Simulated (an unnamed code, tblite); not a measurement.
Removing an electron: AlEt2Me (C5H13Al). The state is a singlet with charge 0. Geometry: PBE0-D4/def2-SVP. The unnamed code, gas phase; energy differences of separate SCF runs; the oxidised species was run as a doublet alone.

```xyz
19

Al    0.1301   -0.2839    0.2695
C    -0.1925    1.5263    0.9895
C    -1.6334    1.7364    1.4751
H     0.0427    2.2730    0.2089
H     0.5077    1.7283    1.8203
H    -1.8035    2.7554    1.8631
H    -2.3697    1.5815    0.6677
H    -1.9016    1.0420    2.2898
C    -0.1984   -0.6578   -1.6415
C     1.0742   -0.6191   -2.4989
H    -0.9307    0.0698   -2.0363
H    -0.6760   -1.6497   -1.7438
H     0.8729   -0.8332   -3.5626
H     1.5662    0.3683   -2.4663
H     1.8210   -1.3594   -2.1647
C     0.8022   -1.7036    1.4485
H     1.9071   -1.6782    1.4805
H     0.5209   -2.7147    1.1113
H     0.4610   -1.5816    2.4901
```

The xTB rows come from tblite. LC-ωPBE has ω = 0.4 bohr⁻¹. Correlated methods freeze 10 core orbitals. The rows differ in basis, and correlated rows in double-zeta sets carry the largest basis error. In CCSD on the charge 1 doublet the largest single amplitude is 0.28, so its Hartree–Fock determinant may place the open shell otherwise than the density functionals do.

```csv
level,−HOMO (eV),vertical IE (eV),−LUMO (eV),HOMO–LUMO gap (eV)
GFN1-xTB,10.55,13.18,5.60,4.95
GFN2-xTB,9.55,12.20,5.27,4.27
PBE0-D4/def2-TZVP,6.89,8.71,0.56,6.32
MP2/def2-SVP,–,9.11,–,–
```

Question: Estimate the rows for HF/def2-SVP, LC-ωPBE/def2-TZVP, CCSD/def2-SVP, CCSD(T)/def2-SVP.

Answer: 
| level | −HOMO (eV) | vertical IE (eV) | −LUMO (eV) | HOMO–LUMO gap (eV) |
| --- | --- | --- | --- | --- |
| HF/def2-SVP | – | 8.45 | – | – |
| LC-ωPBE/def2-TZVP | 9.58 | 9.14 | -1.51 | 11.09 |
| CCSD/def2-SVP | – | 8.98 | – | – |
| CCSD(T)/def2-SVP | – | 8.94 | – | – |

Run but left out: PBE-D4/def2-TZVP (charge +1 doublet: an occupied level 0.12 eV above an empty one).  Raw xTB energy differences between charge states are shifted by several eV; the methods need an empirical correction for them.

Wall-clock times with 19 atoms in the input: CCSD(T)/def2-SVP single point in the unnamed code (2 runs), 5.5 to 8.5 s each on one NVIDIA H100 GPU, with 2 threads; LC-wPBE/def2-TZVP single point in the unnamed code (2 runs), 7.5 to 8 s each on one NVIDIA H100 GPU, with 2 threads; PBE0-D4/def2-TZVP single point in the unnamed code (2 runs), 8.5 to 9 s each on one NVIDIA H100 GPU, with 2 threads. They ran on 2 threads of AMD EPYC 7R13, plus one NVIDIA H100 GPU. The hosts and some GPUs were shared, so the times are rough. The unnamed code was a development build.
